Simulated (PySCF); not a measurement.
C₄H₅Si, charge +1, singlet, at a GFN2-xTB geometry (a state made from the parent by changing its charge), with bond 6-2 at 2.0 times its length; TPSS/STO-3G (PySCF).

The PySCF input:
```python
from pyscf import gto, scf, dft

mol = gto.M(
    atom='''
C     0.21717987   -0.91449073   -0.59601318
C    -0.92228953   -1.40677613   -0.29209703
C    -1.35098049    0.04650264   -0.27540255
C    -0.59871483    1.03462980    0.25880565
Si    1.21657692    0.45676044    0.37111986
H    -2.21274597   -3.10890803   -0.33745753
H    -2.30619325    0.20480184   -0.76405178
H    -0.96352149    2.05258159    0.23580787
H     2.06567927    1.22453648   -0.52124723
H     1.66830616   -0.17791733    1.59683304
''',
    basis='sto-3g',
    charge=1,
    verbose=4,
)

mf = dft.RKS(mol)
mf.xc = 'tpss'
mf.conv_tol = 1e-12
mf.kernel()
mf.analyze()
```

Output, abridged:

```
PySCF version 2.14.0

[INPUT] verbose = 4
[INPUT] num. atoms = 10
[INPUT] num. electrons = 42
[INPUT] charge = 1
[INPUT] spin (= nelec alpha-beta = 2S) = 0
[INPUT] symmetry False subgroup None
[INPUT] Mole.unit = angstrom
[INPUT] Symbol           X                Y                Z      unit          X                Y                Z       unit  Magmom
[...]
nuclear repulsion = 188.868962826075
number of shells = 22
number of NR pGTOs = 102
number of NR cGTOs = 34
basis = sto-3g
ecp = {}

******** <class 'pyscf.dft.rks.RKS'> ********
method = RKS
initial guess = minao
damping factor = 0
level_shift factor = 0
DIIS = <class 'pyscf.scf.diis.CDIIS'>
diis_start_cycle = 1
diis_space = 8
diis_damp = 0
SCF conv_tol = 1e-12
SCF conv_tol_grad = None
SCF max_cycles = 50
direct_scf = True
direct_scf_tol = 1e-13
XC library pyscf.dft.libxc version 7.1.2
    S. Lehtola, C. Steigemann, M. J. T. Oliveira, and M. A. L. Marques,  SoftwareX 7, 1–5 (2018)
XC functionals = tpss
    J. Tao, J. P. Perdew, V. N. Staroverov, and G. E. Scuseria,  Phys. Rev. Lett. 91, 146401 (2003)
    J. P. Perdew, J. Tao, V. N. Staroverov, and G. E. Scuseria,  J. Chem. Phys. 120, 6898 (2004)
    J. Tao, J. P. Perdew, V. N. Staroverov, and G. E. Scuseria,  Phys. Rev. Lett. 91, 146401 (2003)
    J. P. Perdew, J. Tao, V. N. Staroverov, and G. E. Scuseria,  J. Chem. Phys. 120, 6898 (2004)
radial grids:
    Treutler-Ahlrichs [JCP 102, 346 (1995); DOI:10.1063/1.469408] (M4) radial grids

becke partition: Becke, JCP 88, 2547 (1988); DOI:10.1063/1.454033
pruning grids: <function nwchem_prune>
grids dens level: 3
symmetrized grids: False
atomic radii adjust function: <function treutler_atomic_radii_adjust>
small_rho_cutoff = 0
Set gradient conv threshold to 1e-06
Initial guess from minao.
tot grids = 124696
init E= -439.849943743348
[...]
cycle= 1 E= -439.138370077887  delta_E= 0.712  |g|= 0.337  |ddm|= 4.23
[...]
cycle= 2 E= -438.665830731242  delta_E= 0.473  |g|= 0.75  |ddm|= 2.57
[...]
cycle= 3 E= -439.135128060741  delta_E= -0.469  |g|= 0.296  |ddm|= 2.52
[...]
cycle= 4 E= -439.192844650382  delta_E= -0.0577  |g|= 0.117  |ddm|= 0.564
[...]
cycle= 5 E= -439.193901491162  delta_E= -0.00106  |g|= 0.135  |ddm|= 0.243
[...]
cycle= 6 E= -439.200064330518  delta_E= -0.00616  |g|= 0.0335  |ddm|= 0.146
[...]
cycle= 7 E= -439.199829821594  delta_E= 0.000235  |g|= 0.036  |ddm|= 0.0423
[...]
cycle= 8 E= -439.200127393321  delta_E= -0.000298  |g|= 0.0293  |ddm|= 0.0172
[...]
cycle= 9 E= -439.200374345307  delta_E= -0.000247  |g|= 0.0207  |ddm|= 0.0225
[...]
cycle= 10 E= -439.200663216692  delta_E= -0.000289  |g|= 0.00339  |ddm|= 0.0419
[...]
cycle= 11 E= -439.200669900373  delta_E= -6.68e-06  |g|= 0.000323  |ddm|= 0.00618
[...]
cycle= 12 E= -439.200669972884  delta_E= -7.25e-08  |g|= 4.75e-05  |ddm|= 0.00074
[...]
cycle= 13 E= -439.200669973709  delta_E= -8.25e-10  |g|= 1.87e-05  |ddm|= 6.55e-05
[...]
cycle= 14 E= -439.200669973912  delta_E= -2.03e-10  |g|= 3.85e-06  |ddm|= 3.96e-05
[...]
cycle= 15 E= -439.200669973918  delta_E= -6.14e-12  |g|= 5.06e-07  |ddm|= 5.58e-06
[...]
cycle= 16 E= -439.200669973917  delta_E= 1.02e-12  |g|= 1.63e-07  |ddm|= 1.29e-06
[...]
cycle= 17 E= -439.200669973917  delta_E= 1.14e-13  |g|= 4.42e-08  |ddm|= 3.19e-07
[...]
Extra cycle  E= -439.200669973917  delta_E=    0  |g|= 1.37e-07  |ddm|= 2.97e-07
converged SCF energy = -439.200669973917
**** SCF Summaries ****
Total Energy =                        -439.200669973917229
Nuclear Repulsion Energy =             188.868962826075204
One-electron Energy =                 -968.959842555567661
Two-electron Energy =                  340.890209755575199
Two-electron Coulomb Energy =          384.915849289969742
DFT Exchange-Correlation Energy =      -44.025639534394557
HOMO-LUMO gap [eV] =                     1.798645061124375
**** MO energy ****
[...]
 ** Mulliken pop on meta-lowdin orthogonal AOs  **
 ** Mulliken pop  **
[...]
 ** Mulliken atomic charges  **
charge of    0C =     -0.00728
charge of    1C =     -0.00181
charge of    2C =      0.03012
charge of    3C =     -0.09935
charge of    4Si =      0.69188
charge of    5H =      0.24660
charge of    6H =      0.10895
charge of    7H =      0.09109
charge of    8H =     -0.03014
charge of    9H =     -0.03006

WARN: System has nonzero charge 1; the dipole moment is origin-dependent.
Location of origin: [0. 0. 0.]

Dipole moment(X, Y, Z, Debye): -1.22179, -1.84896,  0.05438
```
